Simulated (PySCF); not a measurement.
## Electron correlation in Fm(65+) (fermium, charge +65)

[Ar] 3d10 4s2 4p5, 2P determinant. Calculation: PySCF 2.14, in an even-tempered Gaussian basis (17 s from 11 bohr⁻², ratio 2.5; 14 p from 14 bohr⁻², ratio 2.5; 7 d from 25 bohr⁻², ratio 2.5; 4 f from 69 bohr⁻², ratio 2.7; 4 g from 100 bohr⁻², ratio 2.7); the spin-free X2C one-electron Hamiltonian (Gaussian nucleus). Frozen: [Ne]; 25 electrons correlated; the 26 highest virtual orbitals of each spin left out.

MP2 pair energies summed by pair of shells (mhartree):

```
 pair   energy  share (%)
3d-3d  -418.92       32.6
3p-3d  -196.06       15.2
3d-4p  -182.95       14.2
4p-4p  -160.43       12.5
3d-4s   -57.42        4.5
3p-3p   -55.64        4.3
4s-4p   -49.06        3.8
3p-4p   -47.26        3.7
3s-3d   -42.99        3.3
3s-3p   -25.44        2.0
3p-4s   -22.76        1.8
4s-4s    -9.89        0.8
3s-4p    -8.97        0.7
3s-3s    -4.59        0.4
3s-4s    -3.79        0.3
```

Total MP2 correlation energy: -1286.2 mhartree.

At this charge the one-electron X2C treatment keeps the bare 1/r₁₂, with no two-electron picture change or Breit term. The effect here is smaller than on the frozen 1s shell; and a scalar Hamiltonian misses the large spin-orbit splitting of the p shells, which matters for ns² → np² pairs.
